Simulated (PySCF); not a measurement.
Cartesian coordinates in Å; atom numbers follow the order of the lines, from 1:
```xyz
13

Si    0.003   -0.012    0.005
N     0.039    0.219    1.682
C     0.079    0.353    2.872
O     0.116    0.486    4.027
N     1.584   -0.108   -0.593
C     2.698   -0.130   -1.035
O     3.780   -0.155   -1.463
N    -0.794    1.293   -0.723
C    -1.328    2.216   -1.269
O    -1.849    3.112   -1.797
N    -0.819   -1.449   -0.348
C    -1.440   -2.451   -0.563
O    -2.039   -3.426   -0.774
```

Geometry: PBE0-D3(BJ)/def2-SVP; GIAO absolute shieldings from PySCF 2.14, gas phase, non-relativistic, averaged over equivalent atoms.

At KT2/pcSseg-1 (228 basis functions):
| atoms | σ (ppm) |
| --- | --- |
| Si1 | 513.9 |
| N2/N5/N8/N11 | 212.3 |
| C3/C6/C9/C12 | 70.6 |
| O4/O7/O10/O13 | 192.5 |

Problem. What do these become at PBE0/pcSseg-1?

Solution. 
| atoms | σ at PBE0/pcSseg-1 | change |
| --- | --- | --- |
| Si1 | 494.2 | -19.7 |
| N2/N5/N8/N11 | 213.4 | +1.1 |
| C3/C6/C9/C12 | 61.8 | -8.8 |
| O4/O7/O10/O13 | 188.2 | -4.3 |

The largest change is at Si1 (silicon bonded to 4 N). Cost: 228 basis functions.

Wall times with 13 atoms in the input: KT2/pcSseg-1 NMR shielding, 54 s; PBE0/pcSseg-1 NMR shielding, 57 s. They ran on 2 threads of Intel Xeon Platinum 8259CL. The times give a sense of scale, and aren't a controlled comparison. The hosts were shared with other jobs, which can slow a run.
